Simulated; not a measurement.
Consider the homolysis of the C–F bond: `F[CH2][GeH2][Cl]` → `[CH2][GeH2][Cl]`• + F•.

Isolated molecules relaxed with PBE0-D4/def2-TZVP; ΔE leaves out vibrations. CCSD(T)/CBS adds triple-zeta CCSD(T) − MP2 to the extrapolated MP2 energy (def2 sets, frozen cores). This one scheme is used for every species, atoms too. DFT in def2-TZVPP. B3LYP here is the variant with VWN-RPA as its local correlation; programs differ in this. No spin–orbit coupling; open shells (•) take unrestricted orbitals. Spin–orbit coupling would lower the free atoms: a little for F. Bonds to Ge are less sure, by a few kJ/mol each and by 10 to 20 or more in all where they break to atoms, as the def2 sets lack core-valence functions. Scalar relativity is left out up to krypton. Each species was taken in one conformer, which may not be the lowest.

```csv
level,ΔE (kcal/mol),difference from CCSD(T)/CBS
PBE-D4,113.2,4.6
PBE0-D4,105.8,-2.8
B3LYP-D4,105.8,-2.8
ωB97M-V,108.8,0.2
B2PLYP,105.7,-2.9
PBE,112.6,4.0
PBE0,105.4,-3.2
B3LYP,104.9,-3.7
HF/def2-TZVPP,61.8,-46.8
MP2/def2-TZVPP,111.9,3.3
CCSD/def2-TZVPP,101.1,-7.5
CCSD(T)/def2-TZVPP,104.5,-4.1
HF/def2-QZVPP,62.0,-46.6
HF/CBS(def2),62.1,-46.5
MP2/CBS(def2),116.0,7.4
CCSD/CBS(def2),105.2,-3.4
CCSD(T)/CBS,108.6,0
```

Largest T1 diagnostic among the species: 0.011.

In def2-TZVPP, CCSD(T) changes the Hartree–Fock value by +42.7 kcal/mol (the triples alone add +3.4 kcal/mol) and MP2 changes it by +50.1 kcal/mol; breaking electron pairs costs correlation energy, which Hartree–Fock lacks. The D4 term adds +0.9 kcal/mol with B3LYP and +0.5 kcal/mol with PBE0; it sums over pairs of atoms, weighted by their polarisabilities, and B3LYP, whose exchange is more repulsive, gets the larger term. From PBE to PBE0 (25 % exact exchange), in def2-TZVPP and without D4, ΔE moves by −7.3 kcal/mol: exact exchange takes away binding that semilocal exchange gives to molecules.

CCSD(T)/CBS has its own doubt, a few kJ/mol and more with outer-core shells, so smaller differences from it don't rank the levels.

Wall-clock times of runs on species here (7 to 8 atoms): PBE-D4/def2-TZVPP single point (2 runs), 1.9 s each; B3LYP-D4/def2-TZVPP single point (2 runs), 3.5 to 3.7 s each; B97M-V/def2-TZVPP single point, 7 s; MP2/def2-QZVPP single point (2 runs), 12 to 17 s each; PBE0-D4/def2-TZVP relaxation (2 runs), 16 to 19 s each; CCSD(T)/def2-TZVPP single point (2 runs), 99 s to 1.7 min each. They ran on 4 threads of AMD EPYC 7B13 or Arm Neoverse V1. The hosts were shared, so the times are rough. The program was a development build.
